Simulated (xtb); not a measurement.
xtb input (GFN2-xTB):

```bash
xtb mol.xyz --gfn 2 --ohess tight --chrg 1 --uhf 0
```
mol.xyz:
```
5

F      0.02139088     0.93579457    -0.74722880
H     -0.75507352     0.34031639    -0.72883274
H      0.76144240     0.38614745    -0.75564596
F      0.17648510    -0.66811813     0.70134903
H     -0.20580493    -1.02862320     1.50581747
```

End of the output:

```
   ------------------------------------------------------------------------
    298.15    0.616797E-02    0.293870E-01    0.295764E-01   -0.189469E-03
   ------------------------------------------------------------------------

         :::::::::::::::::::::::::::::::::::::::::::::::::::::
         ::                  THERMODYNAMIC                  ::
         :::::::::::::::::::::::::::::::::::::::::::::::::::::
         :: total free energy         -10.443122118491 Eh   ::
         ::.................................................::
         :: total energy              -10.442932649530 Eh   ::
         :: zero point energy           0.023218997065 Eh   ::
         :: G(RRHO) w/o ZPVE           -0.023408466027 Eh   ::
         :: G(RRHO) contrib.           -0.000189468962 Eh   ::
         :::::::::::::::::::::::::::::::::::::::::::::::::::::

optimized geometry written to: xtbopt.xyz

           -------------------------------------------------
          | TOTAL ENERGY              -10.442932649530 Eh   |
          | TOTAL ENTHALPY            -10.413545685145 Eh   |
          | TOTAL FREE ENERGY         -10.443122118491 Eh   |
          | GRADIENT NORM               0.001340451066 Eh/α |
          | HOMO-LUMO GAP              15.234377446121 eV   |
           -------------------------------------------------

------------------------------------------------------------------------
------------------------------------------------------------------------
 total:
 SCF:
 ANC optimizer:
 analytical hessian:
```
